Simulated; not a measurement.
Results of a calculation; reference values are marked as such.
Cl6+, 11 electrons, occupied as [He] 2s2 2p5 3s1 4s1 (not the ground configuration). Level of theory: Dirac Kohn-Sham, exchange-only PBE, spin-unpolarised, spherical densities, finite nucleus; open shells fill j = l - 1/2 first; Fermi nuclear charge, rms radius 3.3654 fm (a radial shooting solver on a logarithmic mesh with Libxc functionals).

Normalised radial functions P(r) = r R(r) (large component), r in bohr:

| r | 2p3/2 | 4s1/2 |
|---|---|---|
| 0.003362 | 0.0018 | 0.0304 |
| 0.003791 | 0.0023 | 0.0340 |
| 0.004309 | 0.0030 | 0.0383 |
| 0.004858 | 0.0037 | 0.0427 |
| 0.005521 | 0.0048 | 0.0479 |
| 0.006275 | 0.0061 | 0.0537 |
| 0.007075 | 0.0078 | 0.0597 |
| 0.008042 | 0.0099 | 0.0666 |
| 0.009067 | 0.0125 | 0.0737 |
| 0.01031 | 0.0160 | 0.0818 |
| 0.01162 | 0.0201 | 0.0900 |
| 0.01321 | 0.0256 | 0.0993 |
| 0.01501 | 0.0326 | 0.1091 |
| 0.01692 | 0.0407 | 0.1187 |
| 0.01923 | 0.0516 | 0.1291 |
| 0.02169 | 0.0642 | 0.1389 |
| 0.02465 | 0.0809 | 0.1490 |
| 0.02801 | 0.1016 | 0.1585 |
| 0.03158 | 0.1253 | 0.1664 |
| 0.0359 | 0.1561 | 0.1731 |
| 0.04047 | 0.1911 | 0.1772 |
| 0.046 | 0.2359 | 0.1785 |
| 0.05228 | 0.2896 | 0.1756 |
| 0.05895 | 0.3488 | 0.1682 |
| 0.067 | 0.4224 | 0.1546 |
| 0.07554 | 0.5017 | 0.1354 |
| 0.08585 | 0.5975 | 0.1075 |
| 0.0968 | 0.6975 | 0.0740 |
| 0.11 | 0.8137 | 0.0303 |
| 0.125 | 0.9375 | -0.0207 |
| 0.141 | 1.0572 | -0.0738 |
| 0.1602 | 1.1840 | -0.1336 |
| 0.1807 | 1.2966 | -0.1892 |
| 0.2053 | 1.4027 | -0.2434 |
| 0.2334 | 1.4861 | -0.2863 |
| 0.2631 | 1.5360 | -0.3103 |
| 0.2991 | 1.5518 | -0.3124 |
| 0.3372 | 1.5267 | -0.2873 |
| 0.3832 | 1.4552 | -0.2284 |
| 0.4321 | 1.3481 | -0.1428 |
| 0.4911 | 1.1970 | -0.0235 |
| 0.5582 | 1.0183 | 0.1148 |
| 0.6293 | 0.8382 | 0.2478 |
| 0.7153 | 0.6469 | 0.3731 |
| 0.8064 | 0.4808 | 0.4542 |
| 0.9166 | 0.3283 | 0.4797 |
| 1.042 | 0.2078 | 0.4255 |
| 1.175 | 0.1252 | 0.2972 |
| 1.335 | 0.0664 | 0.0883 |
| 1.505 | 0.0332 | -0.1498 |
| 1.711 | 0.0140 | -0.4072 |
| 1.944 | 0.0052 | -0.6221 |
| 2.192 | 0.0018 | -0.7475 |
| 2.491 | 0.0005 | -0.7719 |
| 2.809 | 0.0001 | -0.6994 |
| 3.193 | 0.0000 | -0.5555 |
| 3.6 | 0.0000 | -0.3979 |
| 4.091 | 0.0000 | -0.2432 |
| 4.65 | 0.0000 | -0.1271 |
| 5.243 | 0.0000 | -0.0592 |
| 5.959 | 0.0000 | -0.0219 |
| 6.719 | 0.0000 | -0.0071 |
| 7.636 | 0.0000 | -0.0017 |

2p3/2: eigenvalue -336.06 eV, 0 radial nodes, <r> = 0.390 bohr, 90 % of the charge inside 0.642 bohr. 4s1/2: eigenvalue -54.478 eV, 3 radial nodes at r = 0.119, 0.502, 1.40 bohr, <r> = 2.45 bohr, 90 % of the charge inside 3.46 bohr.

Cost: the calculation behind this took 0.09 s (wall time) on one thread (processor not recorded).
